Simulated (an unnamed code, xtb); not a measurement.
One start, two levels: InI3 (intended: SMILES [I][In]([I])[I]), all coordinates scaled by 1.25.

```xyz
4

In     0.0002     0.0002     0.0005
I      0.0744     1.6010    -2.9729
I      2.3584     0.6518     2.3290
I     -2.4331    -2.2530     0.6435
```
Charge 0, spin multiplicity 1.

With GFN2-xTB (xtb) the first stationary point (minimum) lies 54.2 kcal/mol below the start; the intended bonds are there; point group D3h.

Task: What does PBE0-D3(BJ)/def2-TZVP with def2 ECPs, restricted (unnamed code) give from the same start?

Result: The same connectivity: the first stationary point (minimum) lies 78.3 kcal/mol below the start; the intended bonds are there; point group D3h.
Bonds (Å): In1–I2 2.638, In1–I3 2.638, In1–I4 2.638; angles (°): I2–In1–I3 120.0, I2–In1–I4 120.0, I3–In1–I4 120.0.  Bonds are judged by distance (1.2 times the sum of covalent radii, 1.32 for bridging hydrogen, 1.5 where pieces are held stiffly; atoms across a flat four-ring of two O, N, S or halogen bridges, and doubly bridged s-block atoms, are not joined).
